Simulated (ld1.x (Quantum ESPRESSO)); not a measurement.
# Plane-wave convergence, ultrasoft potential for dysprosium (Dy)

```json
{
 "Element": "dysprosium (Dy)",
 "Generator": "ld1.x (Quantum ESPRESSO) 7.5",
 "Type": "ultrasoft",
 "Functional": "PBE",
 "Relativity": "scalar-relativistic",
 "Frozen core": "[Kr] 4d10",
 "Valence charge": "20",
 "Reference configuration": "4f10 5s2 5p6 5d0 6s2 6p0",
 "Partial waves": "5s (bound): rcut 1.70, rcutus 2.05 bohr; 6s (bound): rcut 1.70, rcutus 2.05 bohr; 5p (bound): rcut 2.05, rcutus 2.50 bohr; 6p (bound, empty): rcut 2.05, rcutus 2.50 bohr; 5d (bound, empty): rcut 2.55, rcutus 3.15 bohr; 5d channel at 0.4 Ry: rcut 2.55, rcutus 3.15 bohr; 4f (bound): rcut 1.20, rcutus 1.45 bohr; 4f channel at 1.2 Ry: rcut 1.20, rcutus 1.45 bohr",
 "Local potential": "all-electron potential smoothed inside 3.10 bohr (lloc = -1)",
 "Core correction": "none",
 "Augmentation charge": "PSQ, radius 1.30 bohr"
}
```

The pseudo-atom Hamiltonian at the reference potential is diagonalised in spherical Bessel functions j_l(qr) that vanish at 20 bohr, with q² up to the cutoff. All-electron valence levels (Ry): 5s -3.5954, 6s -0.2753, 5p -1.8631, 6p -0.0852, 5d -0.0860, 4f -0.2284.

How do the lowest levels (Ry) of each channel move with the cutoff, and are there ghosts?

| cutoff (Ry) | s #1 | s #2 | s #3 | p #1 | p #2 | d #1 | f #1 | Σ f·Δε (mRy) |
| --- | --- | --- | --- | --- | --- | --- | --- | --- |
| 8 | -3.5633 | -0.2553 | 0.0047 | -1.8409 | -0.0701 | -0.0841 | 0.0947 | 3470.3 |
| 12 | -3.5933 | -0.2681 | 0.0025 | -1.8616 | -0.0757 | -0.0862 | 0.0947 | 3260.2 |
| 18 | -3.5950 | -0.2747 | 0.0014 | -1.8628 | -0.0839 | -0.0863 | 0.0947 | 3236.1 |
| 30 | -3.5954 | -0.2756 | 0.0012 | -1.8631 | -0.0852 | -0.0863 | 0.0782 | 3067.3 |
| 40 | -3.5954 | -0.2757 | 0.0012 | -1.8631 | -0.0853 | -0.0863 | -0.1250 | 1034.5 |
| 50 | -3.5954 | -0.2757 | 0.0012 | -1.8631 | -0.0853 | -0.0863 | -0.2043 | 241.8 |
| 60 | -3.5954 | -0.2757 | 0.0012 | -1.8631 | -0.0853 | -0.0863 | -0.2236 | 48.9 |
| 80 | -3.5954 | -0.2757 | 0.0012 | -1.8631 | -0.0853 | -0.0863 | -0.2274 | 11.2 |
| 110 | -3.5954 | -0.2757 | 0.0012 | -1.8631 | -0.0853 | -0.0863 | -0.2283 | 1.4 |
| 140 | -3.5954 | -0.2757 | 0.0012 | -1.8631 | -0.0853 | -0.0863 | -0.2284 | 0.9 |
| 180 | -3.5954 | -0.2757 | 0.0012 | -1.8631 | -0.0853 | -0.0863 | -0.2284 | 0.3 |
| 400 | -3.5954 | -0.2757 | 0.0012 | -1.8631 | -0.0853 | -0.0863 | -0.2285 | 0.0 |

Result: no extra level below or beside the all-electron valence levels (s, p, d, f tested); 10 mRy is reached at 90 Ry and 1 mRy at 140 Ry.

Test run stopped at test 3 of 7 (negative rho).

Cost: the calculation behind this took 2.6 s (wall time) on one thread (processor not recorded).
